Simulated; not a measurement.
The numbers below are computed, except where a source is named.
Fe III, 24 electrons, occupied as [Ar] 3d6 (the NIST ground configuration).

Code: a radial shooting solver on a logarithmic mesh with Libxc functionals. Model: Dirac Kohn-Sham, PW91, spin-unpolarised, spherical densities, point nucleus; open shells are shared between the two j in proportion to 2j + 1.

Energy parts (Ry):
part                       energy
total                 -2543.79267
kinetic                2579.14550
electron-nucleus      -6055.16225
Hartree                1043.31351
exchange-correlation   -111.08943

Orbitals (lengths in bohr, moments of r in powers of bohr; <r^-3> diverges for s and p1/2; r(max) is where P^2 peaks; r(90%) holds 90 % of the orbital's charge):
orbital  occ.  eigenvalue (Ry)  <r^-3>       <r^4>  r(90%)   r(max)
1s1/2       2        -515.7950       -  0.00005430   0.104  0.03826
2s1/2       2        -61.58419       -     0.01236   0.414   0.2224
2p1/2       2        -53.30201       -    0.009179   0.383   0.1780
2p3/2       4        -52.38362   469.6    0.009586   0.387   0.1805
3s1/2       2         -8.26684       -      0.9386    1.22   0.7011
3p1/2       2         -5.85097       -       1.285    1.31   0.7088
3p3/2       4         -5.73768   58.33       1.342    1.33   0.7160
3d3/2     2.4         -1.90405   5.156       5.705    1.86   0.7095
3d5/2     3.6         -1.89242   5.063       5.813    1.87   0.7121

The highest occupied level is 3d5/2 at -25.748 eV. Summed over all electrons, <r^2> = 16.41 bohr^2, which gives a Langevin (diamagnetic) susceptibility term of -13 x 10^-6 cm^3/mol. The density falls to 0.001 e/bohr^3 at r = 3.06 bohr.

The run behind this took 0.14 s of wall time on one thread (processor not recorded).
